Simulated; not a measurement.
**Four-centre ligand exchange**

Start structure (CH₇FOSi, closed shell), relaxed at PBE0-D4/def2-TZVP:

```xyz
11
angstrom
Si -0.6492 0.7712 -1.4428
F 0.8568 0.3518 -1.7667
H -1.1436 1.4709 -2.6522
H -1.4091 -0.4471 -1.1121
O -0.7177 1.7329 -0.1280
H 1.3432 -1.2309 0.5878
C 0.6936 -1.3028 1.4600
H -0.4057 2.6360 -0.1975
H -0.0798 -2.0488 1.2771
H 1.2825 -1.5981 2.3281
H 0.2290 -0.3349 1.6463
```

The step: SiH₃OF ([OH][SiH2][F]) + CH₄ → CH₆OSi ([CH3][SiH2][OH]) + HF; bonds formed: Si1–C7, F2–H6; bonds broken: Si1–F2, H6–C7. Computed with an electronic-structure code (basis: def2-TZVPP and def2-QZVPP); correlated methods freeze the cores. Extrapolation: Hartree–Fock as exp(−7.88 √X), correlation as X^−2.97. Energies below are by CCSD(T) at an estimated basis limit (MP2 extrapolated from triple and quadruple zeta, plus CCSD(T) − MP2 in triple zeta).

Task: What are the electronic barrier and the energy of the step, from the start structure to the end structure? (Judge from chemistry; the value comes from the calculation.)

Result: The calculation gives: Barrier 71.05 kcal/mol; step energy 29.08 kcal/mol (uphill); reverse barrier, their difference, 41.98 kcal/mol. Barrier and step energy count from the start structure, the reverse barrier from the end structure.

The saddle point: One imaginary mode of 923i cm⁻¹.
```csv
pair,start (Å),saddle (Å),end (Å)
Si1–C7,3.81,2.10,1.85
F2–H6,2.88,1.22,0.94
Si1–F2,1.60,2.01,3.67
H6–C7,1.09,1.31,3.08
```

Zero-point energy (harmonic, PBE0-D4): ZPE is 50.15 kcal/mol at the start and 49.04 kcal/mol at the saddle, so the barrier goes from 71.05 to 69.94 kcal/mol.

No T1 diagnostic of these runs exceeds 0.012.

Labels in which every atom is bracketed show which atoms are joined, not bond orders.

For scale, one of the runs: CCSD(T)/def2-TZVPP, 233 basis functions, launched by `dft run in.yaml --threads 4 --pin off --events-out ev --progress --plain --max-ram 9574MiB`. Hardware: 4 CPU threads of an AMD EPYC, shared host. Wall time 2.5 min; peak host memory 4.2 GiB.
